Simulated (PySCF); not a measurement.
Bonds: Cu1-N2 1.892 Å, Cu1-O13 1.775 Å, N2-C3 1.343 Å, N2-C7 1.344 Å, C3-C4 1.389 Å, C4-C5 1.393 Å, C5-C6 1.393 Å, C6-C7 1.389 Å. C3 carries H8; C4 carries H9; C5 carries H10; C6 carries H11; C7 carries H12; O13 carries H14.

All values are calculated (PySCF): PBE0-D3(BJ)/def2-SVP structure, GIAO B3LYP/pcSseg-1 (pcSseg-2 on Cu) shieldings. No relativistic terms, one conformer, no solvent model, averaged over atoms made equivalent by symmetry, fast rotation or ring inversion.

Chemical shifts δ = σref − σ; TMS for ¹³C, ¹H; NH3 for ¹⁵N; ¹⁷O against H2O, all at this level.

```tsv
atoms	nucleus	count	δ (ppm)
H14	¹H	1	-1.76
C5	¹³C	1	?
H10	¹H	1	7.63
N2	¹⁵N	1	293.0
H8/H12	¹H	2	8.61
C4/C6	¹³C	2	?
H9/H11	¹H	2	7.25
C3/C7	¹³C	2	?
O13	¹⁷O	1	-53.6
```

Task: Complete the table.

Result: 
- C3/C7: 155.8 ppm, carbon bonded to C, N, H
- C5: 142.8 ppm, carbon bonded to 2 C, H
- C4/C6: 131.4 ppm, carbon bonded to 2 C, H

OH/NH shifts are gas-phase values; hydrogen bonding in solution moves them, usually downfield. Shifts are as computed, not scaled to solution data. Of 1211 compounds with measured shifts, 218 miss one by over three times the rms of a fit or turn the order of signals round; such compounds aren't used in these exercises. Experimental scales use liquid or dissolved standards, which lie at an offset from isolated NH3 (liquid NH3: subtract about 20 ppm) and H2O (liquid H2O: subtract about 36 ppm). Unscaled 15N shifts of sp2 nitrogen come out 20 to 40 ppm too high even then.

Run time: the B3LYP/pcSseg-1 Cu:pcSseg-2 NMR shielding run behind this (14 atoms in its input) took 1.8 min on one thread of Intel Xeon at 2.5 GHz, with a peak memory of 1.2 GiB. The host was shared, so the time is rough.
